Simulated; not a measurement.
Reaction (redistribution): `C[O][Ti]([OH])([F])[F]` + `CC1=CC(C(F)(F)F)=[O+][Ti-]([Cl])([Cl])([Cl])[O]1` → `CC1=CC(C(F)(F)F)=[O+][Ti-]([OH])([F])([F])[O]1` + `C[O][Ti]([Cl])([Cl])[Cl]`

Calculated with an electronic-structure code (gas phase, PBE0-D4/def2-TZVP geometries, no zero-point term in ΔE). CCSD(T)/CBS adds triple-zeta CCSD(T) − MP2 to the extrapolated MP2 energy (def2 sets, frozen cores). Functionals use def2-TZVPP. B3LYP here is the variant with VWN-RPA as its local correlation; programs differ in this. For Ti outer-core shells are correlated without core-valence functions, which leaves a few kJ/mol of doubt a bond. Scalar relativity is left out up to krypton. One conformer a species, not always the lowest.

`C[O][Ti]([OH])([F])[F]`:

```xyz
10

C     1.186    0.366    1.336
O     0.250    0.134    0.332
Ti   -1.056    0.071   -0.822
O    -0.839   -1.316   -1.924
F    -2.587   -0.094    0.043
F    -1.078    1.570   -1.755
H     0.709    0.294    2.317
H     1.986   -0.377    1.275
H     1.619    1.364    1.221
H    -0.190   -2.012   -2.024
```

`CC1=CC(C(F)(F)F)=[O+][Ti-]([Cl])([Cl])([Cl])[O]1`:

```xyz
18

C     0.689    2.386   -1.184
C     0.212    1.147   -0.514
C     0.979   -0.007   -0.476
C     0.484   -1.133    0.171
C     1.325   -2.416    0.234
F     1.600   -2.715    1.500
F     0.654   -3.428   -0.303
F     2.478   -2.285   -0.422
O    -0.624   -1.221    0.742
Ti   -2.172    0.107    1.002
Cl   -3.444   -1.346   -0.026
Cl   -3.606    1.790    1.077
Cl   -1.937   -0.207    3.153
O    -0.949    1.225    0.021
H    -0.028    2.673   -1.957
H     0.711    3.199   -0.454
H     1.676    2.260   -1.624
H     1.952   -0.030   -0.940
```

`CC1=CC(C(F)(F)F)=[O+][Ti-]([OH])([F])([F])[O]1`:

```xyz
19

C    -1.244   -1.442    1.994
C    -0.626   -0.585    0.941
C    -0.063   -1.170   -0.216
C     0.498   -0.377   -1.180
C     1.124   -1.007   -2.428
F     1.032   -2.338   -2.415
F     2.412   -0.684   -2.505
F     0.512   -0.562   -3.521
O     0.573    0.893   -1.179
Ti   -0.001    2.317    0.046
O     0.943    2.755    1.496
F     0.673    3.477   -1.090
F    -1.681    2.831    0.080
O    -0.630    0.654    1.131
H    -1.192   -2.501    1.751
H    -0.741   -1.259    2.946
H    -2.288   -1.144    2.122
H    -0.072   -2.241   -0.340
H     0.774    2.385    2.367
```

`C[O][Ti]([Cl])([Cl])[Cl]`:

Cartesian coordinates in Å:
```
C 0.299 -1.129 1.165
O 0.046 -0.175 0.180
Ti -0.265 1.001 -1.033
Cl -2.008 2.179 -0.434
Cl -0.659 -0.031 -2.921
Cl 1.493 2.289 -1.224
H 0.243 -2.128 0.727
H -0.445 -1.038 1.960
H 1.297 -0.968 1.580
```

| level | ΔE (kcal/mol) | difference from CCSD(T)/CBS |
| --- | --- | --- |
| PBE-D4 | -4.9 | 1.6 |
| PBE0-D4 | -5.7 | 0.8 |
| ωB97X-V | -7.2 | -0.7 |
| ωB97M-V | -6.8 | -0.3 |
| PBE | -5.6 | 0.9 |
| PBE0 | -6.4 | 0.1 |
| B3LYP | -6.6 | -0.1 |
| HF/def2-QZVPP | -8.4 | -1.9 |
| SCS-MP2/def2-QZVPP | -7.6 | -1.1 |
| HF/CBS(def2) | -8.4 | -1.9 |
| CCSD(T)/CBS | -6.5 | 0 |

Largest T1 diagnostic among the species: 0.024, so the coupled-cluster value is less sure than usual.

From PBE to PBE0 (25 % exact exchange), in def2-TZVPP and without D4, ΔE moves by −0.7 kcal/mol. In def2-TZVPP, CCSD(T) changes the Hartree–Fock value by +1.4 kcal/mol (the triples alone add +0.6 kcal/mol) and MP2 changes it by +1.2 kcal/mol. The D4 term adds +1.1 kcal/mol with B3LYP and +0.7 kcal/mol with PBE0; it sums over pairs of atoms, weighted by their polarisabilities, and B3LYP, whose exchange is more repulsive, gets the larger term.

CCSD(T)/CBS has its own doubt, a few kJ/mol and more with outer-core shells, so smaller differences from it don't rank the levels.

Wall times of runs on species here (9 to 19 atoms): PBE0-D4/def2-TZVPP single point (4 runs), 1.9 to 3.5 s each on 2 to 11 threads, plus one NVIDIA H100 GPU for 3 of the runs; B97M-V/def2-TZVPP single point (3 runs), 3.1 to 9 s each on 8 to 11 threads, plus one NVIDIA H100 GPU for 2 of the runs; wB97X-V/def2-TZVPP single point (4 runs), 3 to 8 s each on 2 to 11 threads, plus one NVIDIA H100 GPU for 3 of the runs; MP2/def2-QZVPP single point (4 runs), 3.9 to 17 s each on 2 to 11 threads, plus one NVIDIA H100 GPU for 3 of the runs; PBE0-D4/def2-TZVP relaxation (4 runs), 11 to 40 s each on 2 to 11 threads, plus one NVIDIA H100 GPU for 3 of the runs; PBE0-D4/def2-TZVP vibrational analysis, 2.6 min on 8 threads. They ran on AMD EPYC 7R13 or Arm Neoverse V2. The hosts and some GPUs were shared, so the times are rough. The program was a development build.
